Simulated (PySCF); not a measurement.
[Zr(F)3(CH3)], neutral singlet in the gas phase. 

Cartesian coordinates (Å):
```xyz
8

Zr    -0.0006     0.0039     0.0310
F     -1.6086    -0.8948    -0.4584
F      1.5573    -1.0327    -0.3314
F      0.1055     1.7632    -0.6945
C     -0.0801     0.2461     2.2192
H     -0.9646     0.8353     2.5252
H      0.8181     0.7692     2.5966
H     -0.1370    -0.7334     2.7293
```
Charge 0, multiplicity 1.

All levels are single points at this geometry (r2SCAN-D4/def2-SVP); Pople sets use spherical d functions. Orbital energies aren't observables, and empty levels follow the basis.

B3LYP-D3(BJ)/def2-TZVP in PySCF gives gap (eV) = 6.62.

**Question.** Estimate the gap (eV) from each of these levels: PBE-D3(BJ)/def2-TZVP in PySCF; TPSSh-D3(BJ)/def2-TZVP in PySCF; B3LYP/6-311+G** (LANL2DZ on Zr) in PySCF; B3LYP/6-31G* (LANL2DZ on Zr) in PySCF; B3LYP/LANL2DZ in PySCF; BP86/6-31G* (LANL2DZ on Zr) in PySCF; M06-2X/6-31G* (LANL2DZ on Zr) in PySCF; SVWN5/6-31G* (LANL2DZ on Zr) in PySCF.

**Answer.** 
```csv
level,gap (eV)
PBE-D3(BJ)/def2-TZVP in PySCF,4.83
TPSSh-D3(BJ)/def2-TZVP in PySCF,5.92
B3LYP/6-311+G** (LANL2DZ on Zr) in PySCF,6.30
B3LYP/6-31G* (LANL2DZ on Zr) in PySCF,6.42
B3LYP/LANL2DZ in PySCF,6.30
BP86/6-31G* (LANL2DZ on Zr) in PySCF,4.63
M06-2X/6-31G* (LANL2DZ on Zr) in PySCF,9.04
SVWN5/6-31G* (LANL2DZ on Zr) in PySCF,4.59
```
